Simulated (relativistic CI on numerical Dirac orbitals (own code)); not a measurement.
One change at a time: Lv⁴⁹⁺

Base calculation: Dirac-Coulomb-Breit CI, orbitals from a KLI potential per configuration, QED by a radiative potential, unscaled Slater integrals.

Configuration list (outside the closed core [Kr] 4d10): 4f14.5s2.5p5, 4f14.5s2.5p4.5d, 4f14.5s.5p6, 4f14.5s2.5p4.5f, 4f14.5s.5p5.5d, 4f14.5s2.5p4.5g, 4f14.5s.5p5.5f, 4f14.5s2.5p3.5d.5f, 4f14.5s2.5p4.6s, 4f14.5s.5p5.5g, 4f13.5s2.5p6, 4f14.5s.5p4.5d2, 4f14.5p6.5d, 4f14.5s2.5p4.6p, 4f14.5p6.5f, 4f14.5s2.5p3.5f.6s, 4f14.5s.5p4.5d.6s, 4f14.5s2.5p4.6d, 4f14.5p6.6s, 4f14.5s.5p5.6s, 4f13.5s2.5p5.5d, 4f14.5s2.5p3.5f.5g, 4f14.5s.5p4.5d.5g, 4f14.5p6.5g, 4f14.5p5.5d2, 4f14.5p4.5d3, 4f14.5p4.5d2.5f, 4f14.5p4.5d2.5g, 4f14.5s2.5p3.5d.6s, 4f14.5s2.5p2.5d2.6s, 4f14.5s2.5p2.5d.5f.6s, 4f14.5s.5p3.5d2.6s, 4f14.5s2.5p2.5d.5g.6s, 4f14.5s.5p3.5d.5f.6s, 4f14.5s2.5p3.6s2, 4f14.5s2.5p2.5d.6s2, 4f14.5s2.5p2.5f.6s2, 4f14.5s.5p3.5d.6s2, 4f14.5s2.5p2.5g.6s2, 4f14.5s.5p3.5f.6s2. Double excitations out of closed p, d and f shells are left out; levels of such configurations are missing from the list, as are those of other unlisted configurations, and high levels can miss mixing partners. These lack a partner that the ground configuration has and come out too high: 4f14.5s2.5p4.6s, 4f13.5s2.5p6, 4f14.5s2.5p4.6p, 4f14.5s2.5p4.6d, 4f13.5s2.5p5.5d.

The lowest level and the first level of each name with at least 55 % of one term (blank where a level has no safe partner in the second run):

```tsv
Level	Base (eV)	Shift (eV)
4f14.5s2.5p5 2P°_3/2	0.000	0.000
4f14.5s2.5p4.5d 2D_3/2	188.972	
4f14.5s2.5p4.5d 4F_9/2	230.525	-70.596
4f14.5s2.5p4.5d 2P_1/2	235.138	-74.794
4f14.5s2.5p4.5d 2D_5/2	242.986	
4f14.5s2.5p5 2P°_1/2	336.419	-336.419
4f14.5s.5p6 2S_1/2	462.926	-370.316
4f14.5s2.5p4.5f 4D°_1/2	467.314	-69.099
4f14.5s2.5p4.5f 4G°_11/2	480.425	-86.233
4f14.5s2.5p4.5f 2F°_7/2	488.358	
4f14.5s2.5p4.5d 4D_1/2	507.574	
4f14.5s2.5p4.5d 2G_7/2	516.138	
4f14.5s2.5p4.5d 2G_9/2	568.722	-403.067
4f14.5s2.5p4.6s 4P_5/2	582.316	
4f14.5s2.5p4.6s 2P_3/2	585.564	
4f14.5s2.5p4.6s 2S_1/2	591.704	
4f14.5s.5p5.5d 4P°_1/2	637.477	-382.272
```

At this charge energies of transitions that change n are usually good to better than 1 %, and those within a shell (Δn = 0) to a few per cent.

(1) One thing was changed in a second run, which moved the levels as shown. Which?
A. one mean potential for all configurations
B. non-relativistic limit
C. valence Slater integrals scaled by 0.9
D. QED terms removed
E. Breit term removed
F. configuration mixing switched off

Answers

(1) B. Non-relativistic limit. Without relativity the fine structure collapses and s electrons lose their extra binding.

LS names give the leading component of a level, which can be under half, so a name can repeat, a term be missing and a line seem to break the LS rules.

Of two timed runs behind this, the shorter needed 8 s of wall time and the longer 11 s, on one thread of Arm Neoverse V2. The hosts were shared with other jobs.
